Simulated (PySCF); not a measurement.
Isomers of C5H9FS3Si, mass 211.962 u with the commonest isotopes. Method used: PBE0/pcSseg-1 in PySCF (dipole) on a GFN2-xTB geometry, gas phase. One conformer each, none proved a minimum here; rigid rotors.

Task: Order these by rotational constant A, smallest first.
A. `[CH3:1][S:2]/[C:3](=[CH:4]\[F:5])[SiH:6]1[S:7][CH2:8][CH2:9][S:10]1` with C1–S2–C3–C4 -6°, S2–C3–Si6–S7 158°, C3–Si6–S7–C8 143°, Si6–S7–C8–C9 -49°, S7–C8–C9–S10 60°, C8–C9–S10–Si6 -35°
B. `[CH3:1]/[C:2](=[CH:3]/[F:4])[S:5][SiH:6]1[S:7][CH2:8][CH2:9][S:10]1` with C1–C2–S5–Si6 -145°, C2–S5–Si6–S7 156°, S5–Si6–S7–C8 -113°, Si6–S7–C8–C9 -37°, S7–C8–C9–S10 61°, C8–C9–S10–Si6 -47°
C. `[CH3:1][C:2](=[S:3])[C@@H:4]1[SiH2:5][S:6][CH2:7][S:8][C@@H:9]1[F:10]` with C1–C2–C4–Si5 92°, C2–C4–Si5–S6 176°, C4–Si5–S6–C7 47°, Si5–S6–C7–S8 -61°, S6–C7–S8–C9 71°

Result: C (1171 MHz), B (1278 MHz), A (1322 MHz).

Task: Order these by rotational constant B, smallest first.
A. `[CH3:1]/[C:2](=[CH:3]/[F:4])[S:5][SiH:6]1[S:7][CH2:8][CH2:9][S:10]1` with C1–C2–S5–Si6 -145°, C2–S5–Si6–S7 156°, S5–Si6–S7–C8 -113°, Si6–S7–C8–C9 -37°, S7–C8–C9–S10 61°, C8–C9–S10–Si6 -47°
B. `[CH3:1][C:2](=[S:3])[C@@H:4]1[SiH2:5][S:6][CH2:7][S:8][C@@H:9]1[F:10]` with C1–C2–C4–Si5 92°, C2–C4–Si5–S6 176°, C4–Si5–S6–C7 47°, Si5–S6–C7–S8 -61°, S6–C7–S8–C9 71°
C. `[CH3:1][S:2]/[C:3](=[CH:4]\[F:5])[SiH:6]1[S:7][CH2:8][CH2:9][S:10]1` with C1–S2–C3–C4 -6°, S2–C3–Si6–S7 158°, C3–Si6–S7–C8 143°, Si6–S7–C8–C9 -49°, S7–C8–C9–S10 60°, C8–C9–S10–Si6 -35°
D. `[CH3:1]/[C:2](=[CH:3]/[F:4])[SiH:5]1[S:6][CH2:7][S:8][CH2:9][S:10]1` with C1–C2–Si5–S6 -59°, C2–Si5–S6–C7 169°, Si5–S6–C7–S8 -68°, S6–C7–S8–C9 78°, C7–S8–C9–S10 -78°

Result: C (431.5 MHz), D (467.4 MHz), A (503.6 MHz), B (529.7 MHz).

Task: Order these by rotational constant C, largest first.
A. `[CH3:1]/[C:2](=[CH:3]/[F:4])[SiH:5]1[S:6][CH2:7][S:8][CH2:9][S:10]1` with C1–C2–Si5–S6 -59°, C2–Si5–S6–C7 169°, Si5–S6–C7–S8 -68°, S6–C7–S8–C9 78°, C7–S8–C9–S10 -78°
B. `[CH3:1][S:2]/[C:3](=[CH:4]\[F:5])[SiH:6]1[S:7][CH2:8][CH2:9][S:10]1` with C1–S2–C3–C4 -6°, S2–C3–Si6–S7 158°, C3–Si6–S7–C8 143°, Si6–S7–C8–C9 -49°, S7–C8–C9–S10 60°, C8–C9–S10–Si6 -35°
C. `[CH3:1]/[C:2](=[CH:3]/[F:4])[S:5][SiH:6]1[S:7][CH2:8][CH2:9][S:10]1` with C1–C2–S5–Si6 -145°, C2–S5–Si6–S7 156°, S5–Si6–S7–C8 -113°, Si6–S7–C8–C9 -37°, S7–C8–C9–S10 61°, C8–C9–S10–Si6 -47°

Result: C (445.7 MHz), A (418.8 MHz), B (379.7 MHz).

```
                        SMILES  point group  Ia (u·Å²)  Ib (u·Å²)  Ic (u·Å²)      κ  μa (D)  μb (D)  μc (D)
         C/C(=C/F)S[SiH]1SCCS1           C1     395.52    1003.55    1133.82  -0.86    0.26    1.47    1.88
         C/C(=C/F)[SiH]1SCSCS1           Cs     399.14    1081.14    1206.78  -0.89    0.61    0.00    0.44
         CS/C(=C\F)[SiH]1SCCS1           C1     382.22    1171.15    1330.95  -0.89    0.89    0.46    0.72
CC(=S)[C@@H]1[SiH2]SCS[C@@H]1F           C1     431.60     954.04    1140.66  -0.76    0.78    1.58    1.48
```

Run times: 4 timed runs behind this (PBE0/pcSseg-1 NMR shielding; inputs of 19 atoms) took 60 s to 2.4 min of wall time each, on one thread of Arm Neoverse N1 or Arm Neoverse V2. The hosts were shared with other jobs.
